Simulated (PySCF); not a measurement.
Method: PBE-D3(BJ)/def2-TZVP // B3LYP-D3(BJ)/def2-TZVP in PySCF. Gas-phase values, no solvent. One relaxed conformer stands for a flexible species; it need not be the lowest. 

Reference species (SMILES): `C=C1[C@@H]2C[C@@H]21` (neutral, multiplicity 1).

The HOMO is -5.29 eV and the LUMO is -0.46 eV.

Changed species: `C=CC1C=C1` (C–C–C–C torsion 150°).

Task: Predict the effect on the HOMO and LUMO.

Result: the HOMO falls by 0.49 eV, to -5.78 eV; the LUMO falls by 0.91 eV, to -1.37 eV.
